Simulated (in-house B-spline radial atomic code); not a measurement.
# Binding energies in Fm IV (Fm3+)

NIST's tabulated ground configuration is [Rn] 5f11; each binding energy is the energy of the ion with one electron taken from that subshell, relaxed, less that of the parent. Computed with a B-spline radial code for spherical atoms: Dirac-Hartree-Fock, average of configuration, Fermi nucleus of rms radius 5.88517 fm. Energies include first-order Breit, QED and recoil terms.

```json
{"subshell": "1s", "X-ray name": "K", "binding energy (eV)": "141956", "-ε (eV)": "143062.1", "relaxation (eV)": "114.3"}
{"subshell": "2s", "X-ray name": "L1", "binding energy (eV)": "27621.9", "-ε (eV)": "27835.2", "relaxation (eV)": "68.8"}
{"subshell": "2p1/2", "X-ray name": "L2", "binding energy (eV)": "26678.6", "-ε (eV)": "26900.4", "relaxation (eV)": "75.3"}
{"subshell": "2p3/2", "X-ray name": "L3", "binding energy (eV)": "20903.9", "-ε (eV)": "21048.5", "relaxation (eV)": "67.3"}
{"subshell": "3s", "X-ray name": "M1", "binding energy (eV)": "7252.5", "-ε (eV)": "7324.1", "relaxation (eV)": "40.1"}
{"subshell": "3p1/2", "X-ray name": "M2", "binding energy (eV)": "6822.8", "-ε (eV)": "6895.9", "relaxation (eV)": "42.0"}
{"subshell": "3p3/2", "X-ray name": "M3", "binding energy (eV)": "5452.8", "-ε (eV)": "5506.1", "relaxation (eV)": "37.5"}
{"subshell": "3d3/2", "X-ray name": "M4", "binding energy (eV)": "4792.2", "-ε (eV)": "4845.3", "relaxation (eV)": "41.6"}
{"subshell": "3d5/2", "X-ray name": "M5", "binding energy (eV)": "4531.9", "-ε (eV)": "4580.1", "relaxation (eV)": "40.2"}
{"subshell": "4s", "X-ray name": "N1", "binding energy (eV)": "1996.3", "-ε (eV)": "2024.4", "relaxation (eV)": "20.0"}
{"subshell": "4p1/2", "X-ray name": "N2", "binding energy (eV)": "1796.9", "-ε (eV)": "1824.8", "relaxation (eV)": "20.3"}
{"subshell": "4p3/2", "X-ray name": "N3", "binding energy (eV)": "1421.9", "-ε (eV)": "1443.2", "relaxation (eV)": "17.9"}
{"subshell": "4d3/2", "X-ray name": "N4", "binding energy (eV)": "1109.1", "-ε (eV)": "1129.5", "relaxation (eV)": "18.4"}
{"subshell": "4d5/2", "X-ray name": "N5", "binding energy (eV)": "1042.5", "-ε (eV)": "1061.3", "relaxation (eV)": "17.7"}
{"subshell": "5s", "X-ray name": "O1", "binding energy (eV)": "494.5", "-ε (eV)": "505.3", "relaxation (eV)": "8.7"}
{"subshell": "5p1/2", "X-ray name": "O2", "binding energy (eV)": "410.7", "-ε (eV)": "420.9", "relaxation (eV)": "8.4"}
{"subshell": "5p3/2", "X-ray name": "O3", "binding energy (eV)": "315.4", "-ε (eV)": "323.0", "relaxation (eV)": "7.0"}
{"subshell": "5d3/2", "X-ray name": "O4", "binding energy (eV)": "190.9", "-ε (eV)": "197.2", "relaxation (eV)": "6.1"}
{"subshell": "5d5/2", "X-ray name": "O5", "binding energy (eV)": "176.5", "-ε (eV)": "182.2", "relaxation (eV)": "5.6"}
{"subshell": "6s", "X-ray name": "P1", "binding energy (eV)": "98.92", "-ε (eV)": "100.97", "relaxation (eV)": "1.64"}
{"subshell": "6p1/2", "X-ray name": "P2", "binding energy (eV)": "71.23", "-ε (eV)": "72.92", "relaxation (eV)": "1.39"}
{"subshell": "6p3/2", "X-ray name": "P3", "binding energy (eV)": "54.66", "-ε (eV)": "55.58", "relaxation (eV)": "0.83"}
{"subshell": "5f", "X-ray name": "-", "binding energy (eV)": "39.64", "-ε (eV)": "42.69", "relaxation (eV)": "3.21"}
```

Relaxation = -ε minus the binding energy without Breit, QED and recoil terms.

Emission lines follow as differences of binding energies, with λ = 12398.42 eV·Å / E:

```csv
line,holes,energy (eV),wavelength (Å)
K-L3,1s → 2p3/2,121052.5,0.10242
K-L2,1s → 2p1/2,115277.8,0.10755
K-M3,1s → 3p3/2,136503.6,0.090829
L3-M5,2p3/2 → 3d5/2,16372.0,0.75729
L2-M4,2p1/2 → 3d3/2,21886.4,0.56649
L1-M3,2s → 3p3/2,22169.1,0.55927
L3-M1,2p3/2 → 3s,13651.4,0.90822
L2-N4,2p1/2 → 4d3/2,25569.5,0.48489
```

Problem. What screening constant σ does Moseley's law, E = (3/4)·13.6057 eV·(Z - σ)², need for K-L3?

Solution. σ = -8.92.

Moseley's non-relativistic formula needs a falling, then negative, screening constant for heavy elements, because relativity binds the 1s electron more strongly than the formula allows.

Problem. What does it cost to remove both a 5p1/2 and a 5d3/2 electron?

Solution. 621.37 eV, which is 19.75 eV more than the two single binding energies together.

Problem. What does it cost to remove two 6s electrons?

Solution. 214.39 eV, which is 16.54 eV more than the two single binding energies together.

Problem. What does it cost to remove two 4d5/2 electrons?

Solution. 2125.1 eV, which is 40.13 eV more than the two single binding energies together.

Timing: 39 timed runs behind this took 1 to 2.2 s of wall time each (median 1.2 s), on one thread (processor not recorded).
